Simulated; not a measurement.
System: GaN, charge 0, triplet. GaN (SMILES [N]=[Ga], triplet).
B3LYP-D3(BJ)/def2-TZVP minimum from the program:
```
Ga
N 1 1.8643
```
Charge 0, spin multiplicity 3.

Total energies in cc-pVQZ, 8 correlated electrons, 15 frozen orbitals. UHF or UKS for unpaired electrons; spin-orbit terms are left out. Cores are frozen in correlated methods (noble-gas shells, and filled d and f shells in the p block). No relativity. The UHF reference of GaN ([N]=[Ga], triplet) is spin-contaminated (<S^2> up to 0.11 over the pure value in the sets run). The determinant of GaN ([N]=[Ga], triplet) is a saddle point of the SCF energy; a lower one exists (HF -1977.6871 Eh), but CCSD(T) from it ends higher (-1977.9074 Eh). All rows use the determinant that is lower in CCSD(T), so the HF row isn't the lowest HF energy.

```
method    program  energy (Eh)  minus CCSDT(Q) (mEh)
--------  -------  -----------  --------------------
HF        unnamed  -1977.67117                240.63
MP2       unnamed  -1977.87050                 41.31
CCSD      unnamed  -1977.89752                 14.28
CCSD(T)   unnamed  -1977.90874                  3.06
CCSDT(Q)  unnamed  -1977.91181                  0.00
```

Rough core times of the program's runs on a shared machine: CCSD(T) 60 s, CCSDT(Q) 10 min.
